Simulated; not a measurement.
The numbers below are computed, except where a source is named.
Species: U9+. Configuration: [Xe] 4f14 5d10 6s1 6p4 (not the ground configuration).

Code: a radial shooting solver on a logarithmic mesh with Libxc functionals. Model: scalar-relativistic Kohn-Sham, BLYP, spin-polarised, spherical densities, finite nucleus; open shells are filled with parallel spins first (spin-orbit coupling, left out, can overturn this in heavy ions); Fermi nuclear charge, rms radius 5.8571 fm.

Energy parts (eV):
part                       energy
total                  -760374.90
kinetic                 893072.55
electron-nucleus      -1912953.17
Hartree                 272247.19
exchange-correlation    -12741.47

Orbitals (lengths in bohr, moments of r in powers of bohr; r(max) is where P^2 peaks; r(90%) holds 90 % of the orbital's charge):
1s up: occ. 1; eigenvalue (eV) -116058.8; r(90%) 0.0253; <r^4> 1.961e-07; r(max) 0.008131; <r> 0.01366
1s down: occ. 1; eigenvalue (eV) -116058.6; r(90%) 0.0253; <r^4> 1.961e-07; r(max) 0.008131; <r> 0.01366
2s up: occ. 1; eigenvalue (eV) -21808.91; r(90%) 0.0896; <r^4> 0.00002685; r(max) 0.04832; <r> 0.05733
2s down: occ. 1; eigenvalue (eV) -21808.80; r(90%) 0.0896; <r^4> 0.00002685; r(max) 0.04832; <r> 0.05733
2p up: occ. 3; eigenvalue (eV) -18155.58; r(90%) 0.0874; <r^4> 0.00002441; r(max) 0.04127; <r> 0.05340
2p down: occ. 3; eigenvalue (eV) -18155.44; r(90%) 0.0874; <r^4> 0.00002441; r(max) 0.04127; <r> 0.05340
3s up: occ. 1; eigenvalue (eV) -5604.198; r(90%) 0.217; <r^4> 0.0009468; r(max) 0.1367; <r> 0.1479
3s down: occ. 1; eigenvalue (eV) -5604.066; r(90%) 0.217; <r^4> 0.0009468; r(max) 0.1367; <r> 0.1479
3p up: occ. 3; eigenvalue (eV) -4589.354; r(90%) 0.228; <r^4> 0.001128; r(max) 0.1395; <r> 0.1521
3p down: occ. 3; eigenvalue (eV) -4589.213; r(90%) 0.228; <r^4> 0.001128; r(max) 0.1395; <r> 0.1521
3d up: occ. 5; eigenvalue (eV) -3705.237; r(90%) 0.214; <r^4> 0.0008708; r(max) 0.1140; <r> 0.1383
3d down: occ. 5; eigenvalue (eV) -3705.102; r(90%) 0.214; <r^4> 0.0008708; r(max) 0.1140; <r> 0.1383
4s up: occ. 1; eigenvalue (eV) -1523.916; r(90%) 0.458; <r^4> 0.01913; r(max) 0.3044; <r> 0.3202
4s down: occ. 1; eigenvalue (eV) -1523.705; r(90%) 0.458; <r^4> 0.01913; r(max) 0.3044; <r> 0.3202
4p up: occ. 3; eigenvalue (eV) -1192.046; r(90%) 0.498; <r^4> 0.02654; r(max) 0.3253; <r> 0.3448
4p down: occ. 3; eigenvalue (eV) -1191.822; r(90%) 0.498; <r^4> 0.02653; r(max) 0.3253; <r> 0.3448
4d up: occ. 5; eigenvalue (eV) -856.9979; r(90%) 0.529; <r^4> 0.03336; r(max) 0.3283; <r> 0.3578
4d down: occ. 5; eigenvalue (eV) -856.7513; r(90%) 0.529; <r^4> 0.03334; r(max) 0.3283; <r> 0.3578
4f up: occ. 7; eigenvalue (eV) -502.0159; r(90%) 0.549; <r^4> 0.03837; r(max) 0.2852; <r> 0.3541
4f down: occ. 7; eigenvalue (eV) -501.7622; r(90%) 0.548; <r^4> 0.03832; r(max) 0.2852; <r> 0.3540
5s up: occ. 1; eigenvalue (eV) -436.8478; r(90%) 0.936; <r^4> 0.3390; r(max) 0.6320; <r> 0.6643
5s down: occ. 1; eigenvalue (eV) -436.3416; r(90%) 0.936; <r^4> 0.3381; r(max) 0.6322; <r> 0.6641
5p up: occ. 3; eigenvalue (eV) -333.2336; r(90%) 1.06; <r^4> 0.5475; r(max) 0.7010; <r> 0.7449
5p down: occ. 3; eigenvalue (eV) -332.6789; r(90%) 1.05; <r^4> 0.5429; r(max) 0.7012; <r> 0.7439
5d up: occ. 5; eigenvalue (eV) -223.0953; r(90%) 1.25; <r^4> 1.041; r(max) 0.7892; <r> 0.8625
5d down: occ. 5; eigenvalue (eV) -222.2209; r(90%) 1.24; <r^4> 1.018; r(max) 0.7884; <r> 0.8587
6s up: occ. 1; eigenvalue (eV) -160.8917; r(90%) 1.87; <r^4> 5.487; r(max) 1.291; <r> 1.347
6s down: occ. 0; eigenvalue (eV) -157.9638; r(90%) 1.88; <r^4> 5.481; r(max) 1.284; <r> 1.344
6p up: occ. 3; eigenvalue (eV) -129.7432; r(90%) 2.14; <r^4> 9.374; r(max) 1.474; <r> 1.538
6p down: occ. 1; eigenvalue (eV) -126.7015; r(90%) 2.16; <r^4> 9.606; r(max) 1.472; <r> 1.544

The highest occupied level is 6p down at -126.70 eV. The configuration is held as typed, so some empty levels lie below it. Summed over all electrons, <r^2> = 30.63 bohr^2, which gives a Langevin (diamagnetic) susceptibility term of -24.3 x 10^-6 cm^3/mol.

Timing: the run behind this needed 0.23 s (wall time) on one thread (processor not recorded).
